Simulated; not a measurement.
Basis sets compared for C18H22, a cluster. The state is a singlet with charge 0. Geometry PBE-D4/def2-SVP. The program on 2 threads of AMD EPYC 7R13 on a shared host and a share (18 GiB) of an NVIDIA H100 80GB HBM3; times are rough, and most runs start from earlier orbitals.

Cartesian coordinates in Å:
```
C -6.903 -1.650 -6.853
C -5.778 -1.464 -5.887
C -5.856 -0.744 -4.732
C -4.813 -0.534 -3.747
C -3.576 -1.135 -3.709
C -2.532 -0.912 -2.746
C -2.529 -0.008 -1.701
C -1.453 0.146 -0.783
C -1.447 1.056 0.260
C -0.407 1.272 1.219
C 0.805 0.610 1.309
C 1.794 0.886 2.295
C 3.007 0.232 2.396
C 3.999 0.514 3.382
C 5.206 -0.142 3.476
C 6.263 0.088 4.441
C 6.291 1.020 5.436
C 7.416 1.205 6.401
H -6.637 -1.274 -7.866
H -7.824 -1.129 -6.522
H -7.147 -2.728 -6.988
H -4.821 -1.949 -6.153
H -6.820 -0.250 -4.512
H -5.064 0.182 -2.945
H -3.345 -1.882 -4.489
H -1.629 -1.537 -2.863
H -3.405 0.650 -1.554
H -0.577 -0.510 -0.932
H -2.344 1.692 0.367
H -0.599 2.058 1.971
H 1.040 -0.186 0.580
H 1.568 1.683 3.028
H 3.234 -0.565 1.664
H 3.762 1.314 4.107
H 5.399 -0.938 2.735
H 7.143 -0.574 4.346
H 5.429 1.702 5.555
H 7.074 1.086 7.452
H 7.841 2.232 6.338
H 8.238 0.483 6.223
```

Single mean-field runs in def2-TZVP are fitted with def2-universal-jkfit. The restricted singlet is unstable towards broken spin symmetry in Hartree–Fock (as tested in another run); at PBE-D4/def2-SVP, PBE-D4/def2-TZVP, PBE0-D4/def2-SVP, PBE0-D4/def2-TZVP this wasn't settled. Another isomer (singlet) lies 4.45 eV lower at PBE0-D4/def2-TZVP; other spin states weren't run for this one.

Binding counts from free atoms (C triplet, H doublet) in the same basis, without a counterpoise term.

```json
{"level": "PBE-D4/def2-SVP", "functions": "362", "energy (Eh)": "-697.6495", "HOMO (eV)": "-4.22", "LUMO (eV)": "-3.05", "binding per atom (eV)": "4.87", "wall time": "2.6 s"}
{"level": "PBE0-D4/def2-SVP", "functions": "362", "energy (Eh)": "-697.7204", "HOMO (eV)": "-4.86", "LUMO (eV)": "-2.52", "binding per atom (eV)": "4.78", "wall time": "2.5 s"}
```

Question: Estimate the rows for PBE-D4/def2-TZVP (with forces), PBE0-D4/def2-TZVP.

Answer: 
| level | functions | energy (Eh) | HOMO (eV) | LUMO (eV) | binding per atom (eV) | wall time |
| --- | --- | --- | --- | --- | --- | --- |
| PBE-D4/def2-TZVP (with forces) | 690 | -698.3879 | -4.29 | -3.14 | 4.81 | 3.7 s |
| PBE0-D4/def2-TZVP | 690 | -698.4468 | -4.89 | -2.58 | 4.71 | 3.7 s |
